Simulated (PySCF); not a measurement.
C4H7O2 (SMILES C[C](C)C(=O)O), doublet, geometry from GFN2-xTB, with bond 8-1 at 1.6 times its length.

The PySCF input:
```python
from pyscf import gto, scf, dft

mol = gto.M(
    atom='''
C    -1.28986600    1.20600367   -0.52834002
C    -0.64636138   -0.01353962    0.00797247
C    -1.45809447   -1.14214370    0.50863910
C     0.77966796   -0.11618269    0.04887456
O     1.40955058   -1.07537170    0.47031015
O     1.42195353    0.98173152   -0.43772242
H    -0.97260672    1.38066510   -1.55834142
H    -0.77437773    2.61076981    0.37309499
H    -2.37296349    1.12834577   -0.49071731
H    -0.80904695   -1.94053958    0.85904228
H    -2.10638575   -0.81547347    1.32486303
H    -2.11134017   -1.52358244   -0.27939076
H     2.37591935    0.83089757   -0.37409126
''',
    basis='3-21g',
    spin=1,
    verbose=4,
)

mf = dft.UKS(mol)
mf.xc = 'pbe'
mf.kernel()
mf.analyze()
```

Problem. Give the nuclear repulsion energy at the level PySCF with PBE/3-21G.

Solution. 235.6892 Eh

Problem. Estimate the HOMO energy that PBE/3-21G returns for this input.

Solution. -4.74 eV

Problem. What total energy does PBE/3-21G give?

Solution. -304.9229 Eh

Problem. Give the number of basis functions at the level PBE/3-21G.

Solution. 68

These values belong to the state on which the SCF converged, which isn't shown to be the lowest.
